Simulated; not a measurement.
A search over several starts for the lowest SCF solution of Cr(tmeda)(hfac)2 (C16H18CrF12N2O4) at the given spin, in a small basis.

```yaml
crystal:
  periodic: [false, false, false]
  atoms:
    - {symbol: Cr, position_ang: [-0.032735, 0.000803, -0.027314]}
    - {symbol: N, position_ang: [0.195996, -0.074507, 2.124392]}
    - {symbol: C, position_ang: [-0.104944, 1.219020, 2.767127]}
    - {symbol: C, position_ang: [-0.680747, -1.103809, 2.719911]}
    - {symbol: C, position_ang: [1.623623, -0.434664, 2.295023]}
    - {symbol: C, position_ang: [2.498368, 0.334564, 1.317797]}
    - {symbol: N, position_ang: [2.130915, 0.019913, -0.083192]}
    - {symbol: C, position_ang: [2.689578, -1.281049, -0.498463]}
    - {symbol: C, position_ang: [2.635363, 1.057836, -1.005749]}
    - {symbol: H, position_ang: [0.038610, 1.140779, 3.860816]}
    - {symbol: H, position_ang: [-1.151844, 1.485963, 2.564891]}
    - {symbol: H, position_ang: [0.529347, 2.017442, 2.365683]}
    - {symbol: H, position_ang: [-0.502033, -1.175609, 3.808847]}
    - {symbol: H, position_ang: [-0.494979, -2.070424, 2.238322]}
    - {symbol: H, position_ang: [-1.726995, -0.823598, 2.536137]}
    - {symbol: H, position_ang: [1.711854, -1.517317, 2.115960]}
    - {symbol: H, position_ang: [1.952083, -0.244459, 3.335703]}
    - {symbol: H, position_ang: [3.567281, 0.108726, 1.500746]}
    - {symbol: H, position_ang: [2.364066, 1.418454, 1.456092]}
    - {symbol: H, position_ang: [3.794442, -1.234841, -0.500828]}
    - {symbol: H, position_ang: [2.341995, -1.513637, -1.514937]}
    - {symbol: H, position_ang: [2.353262, -2.086209, 0.164703]}
    - {symbol: H, position_ang: [3.739923, 1.096854, -0.971103]}
    - {symbol: H, position_ang: [2.307309, 0.812041, -2.024974]}
    - {symbol: H, position_ang: [2.210674, 2.030840, -0.734343]}
    - {symbol: O, position_ang: [-1.939472, 0.026248, 0.117761]}
    - {symbol: C, position_ang: [-2.694361, 1.063466, 0.106411]}
    - {symbol: C, position_ang: [-4.163501, 0.726868, 0.275101]}
    - {symbol: F, position_ang: [-4.362493, 0.129031, 1.468825]}
    - {symbol: F, position_ang: [-4.583384, -0.122401, -0.669818]}
    - {symbol: F, position_ang: [-4.946566, 1.814494, 0.232998]}
    - {symbol: C, position_ang: [-2.275872, 2.397120, -0.015504]}
    - {symbol: C, position_ang: [-0.922460, 2.732706, -0.060769]}
    - {symbol: C, position_ang: [-0.485740, 4.182960, -0.089971]}
    - {symbol: F, position_ang: [0.416827, 4.397994, -1.058892]}
    - {symbol: F, position_ang: [0.112762, 4.506533, 1.079905]}
    - {symbol: F, position_ang: [-1.503588, 5.032504, -0.271421]}
    - {symbol: O, position_ang: [0.076968, 1.923451, 0.023008]}
    - {symbol: H, position_ang: [-3.022147, 3.189372, -0.054058]}
    - {symbol: O, position_ang: [-0.017947, -1.924119, 0.030057]}
    - {symbol: C, position_ang: [-0.252206, -2.704005, -0.968820]}
    - {symbol: C, position_ang: [-0.264391, -4.164319, -0.566562]}
    - {symbol: F, position_ang: [-1.116695, -4.381472, 0.446832]}
    - {symbol: F, position_ang: [0.963302, -4.530510, -0.129447]}
    - {symbol: F, position_ang: [-0.595231, -4.982119, -1.572635]}
    - {symbol: C, position_ang: [-0.374101, -2.333282, -2.308198]}
    - {symbol: C, position_ang: [-0.273238, -0.992154, -2.707610]}
    - {symbol: C, position_ang: [-0.283913, -0.620445, -4.177937]}
    - {symbol: F, position_ang: [-1.247291, 0.266522, -4.452742]}
    - {symbol: F, position_ang: [-0.460969, -1.684999, -4.974381]}
    - {symbol: F, position_ang: [0.893043, -0.052613, -4.515590]}
    - {symbol: O, position_ang: [-0.137984, 0.024234, -1.936037]}
    - {symbol: H, position_ang: [-0.529760, -3.104188, -3.061755]}
basis:
  gaussian: {orbitals: def2-SVP, fitting: {mean_field: def2-universal-jkfit}, initial_orbitals: start.molden}
magnetization: {spin_polarized: true, initial_magnetization: 2}
hamiltonian: {xc: pbe0, dispersion: d4}
output: {orbitals: {seedname: orbitals}}
```

The file start.molden holds the orbitals of an earlier run on this structure, at another level or in another basis.

```sh
$ dft run in.yaml --threads 2 --pin off --events-out ev --progress --plain --max-ram 22528MiB --backend cuda --devices 0, --max-vram 18GiB
```

Shortened log:

```
Functional definition: PBE0
3174 factors; integrals over basis functions are off by at most 2.1e-1 eV
mean field evaluation 1: about -88964.8869 eV, gradient 7.2e0 eV
mean field evaluation 2: about -88965.1573 eV, gradient 2.8e-1 eV
mean field evaluation 4: about -88965.1429 eV, gradient 6.8e-3 eV
mean field evaluation 8: about -88937.8947 eV, gradient 8.3e1 eV
mean field evaluation 16: about -88963.0157 eV, gradient 8.0e0 eV
mean field -88965.14285137 eV, -3269.4086970481 hartree, gradient 1.8e-5 eV, S^2 2.672011; 2 other end points of the search recorded, 0 dependent functions left out
reference -88965.14290447 eV, -3269.4086989997 hartree; 147, 145 occupied and 450, 452 virtual orbitals, 3174 factors
Total energy: -88967.18092644 eV, -3269.4835949257 hartree
```

Run time 21 s (2 threads of AMD EPYC 7R13 on a shared host and a share (18 GiB) of an NVIDIA H100 80GB HBM3), peak host memory 1.4 GiB.

Single mean-field runs in def2-SVP are fitted with def2-universal-jkfit. The charge 0 triplet is spin-contaminated (final ⟨S²⟩ up to 2.67, 2.00 for a pure state).
